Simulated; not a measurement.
Values are calculated unless marked as measured or tabulated.
Species: neutral mendelevium. Configuration: [Rn] 5f13 7s2. Level of theory: Dirac Kohn-Sham, OLYP, spin-unpolarised, spherical densities, point nucleus; open shells are shared between the two j in proportion to 2j + 1 (a radial shooting solver on a logarithmic mesh with Libxc functionals).

X-ray form factor f0, the Fourier transform of the density (f0(0) = 101):

sin(theta)/lambda (1/angstrom),f0 (electrons)
0.05,99.499
0.1,95.900
0.15,91.441
0.2,86.656
0.25,81.784
0.3,77.017
0.4,68.354
0.5,61.158
0.6,55.274
0.8,46.297
1,39.725
1.25,33.478
1.5,28.452
2,20.787

Cost: the run behind this took 0.27 s of wall time on one thread (processor not recorded).
